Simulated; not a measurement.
# A barrier at the coupled-cluster level

Start structure (BSi$_{4}$H$_{10}$Cl$_{3}$O, singlet), relaxed at PBE0-D4/def2-TZVP:

B1  (0.585, -1.392, 2.100)
Cl2  (0.437, -1.041, 3.881)
Cl3  (2.226, -1.969, 1.581)
Cl4  (-0.761, -2.459, 1.459)
H5  (0.033, 0.624, 2.089)
O6  (0.385, 0.012, 1.429)
Si7  (-0.048, 0.265, -0.269)
Si8  (0.451, 2.535, -0.573)
Si9  (1.299, -1.083, -1.622)
Si10  (-2.348, -0.119, -0.523)
H11  (1.912, 2.779, -0.477)
H12  (-0.248, 3.336, 0.470)
H13  (-0.047, 2.937, -1.914)
H14  (0.860, -0.664, -2.986)
H15  (1.027, -2.525, -1.439)
H16  (2.734, -0.749, -1.459)
H17  (-2.850, 0.874, -1.513)
H18  (-2.633, -1.488, -1.015)
H19  (-3.013, 0.127, 0.783)
(Å)

The step: Si₄H₁₀O ([OH][Si]([SiH3])([SiH3])[SiH3]) + BCl₃ ([Cl][B]([Cl])[Cl]) → BSi₄H₉Cl₂O ([SiH3][Si]([SiH3])([SiH3])[O][B]([Cl])[Cl]) + HCl; bonds formed: Cl2–H5; dative contacts that become bonds: B1–O6; bonds broken: B1–Cl2, H5–O6. Basis: def2-TZVPP and def2-QZVPP; cores frozen in the correlated methods. Extrapolation: Hartree–Fock as exp(−7.88 √X), correlation as X^−2.97. Energies below are by CCSD(T) at an estimated basis limit (MP2 extrapolated from triple and quadruple zeta, plus CCSD(T) − MP2 in triple zeta).

(1) What are the electronic barrier and the energy of the step, from the start structure to the end structure? (To be estimated.)

T1 diagnostic: at most 0.013.

Answers

(1) The calculation gives: Barrier 89.9 kJ/mol; step energy -25.1 kJ/mol (downhill); reverse barrier, their difference, 115.0 kJ/mol. Barrier and step energy count from the start structure, the reverse barrier from the end structure.

The saddle point: One imaginary mode of 1046i cm⁻¹.
```csv
pair,start (Å),saddle (Å),end (Å)
B1–O6,1.57,1.45,1.34
Cl2–H5,2.48,1.50,1.29
B1–Cl2,1.82,2.21,4.08
H5–O6,0.97,1.26,2.04
```

Zero-point energy (harmonic, PBE0-D4): ZPE is 262.5 kJ/mol at the start and 245.8 kJ/mol at the saddle, so the barrier goes from 89.9 to 73.2 kJ/mol.

The step is the kind of ligand exchange by which a precursor binds to a hydroxyl group, or is hydrolysed, in atomic layer deposition of oxides. Here a small cluster stands in for the surface site.

Labels in which every atom is bracketed show which atoms are joined, not bond orders.

For scale, one of the runs: CCSD(T)/def2-TZVPP, 496 basis functions, launched by `dft run in.yaml --threads 4 --pin off --events-out ev --progress --plain --max-ram 63488MiB --backend cuda --devices 0, --max-vram 37GiB`. Time: 30 s of wall clock on 4 CPU threads of an AMD EPYC 7R13 and a share of one NVIDIA H100; the host was shared. Peak host memory: 1.4 GiB.
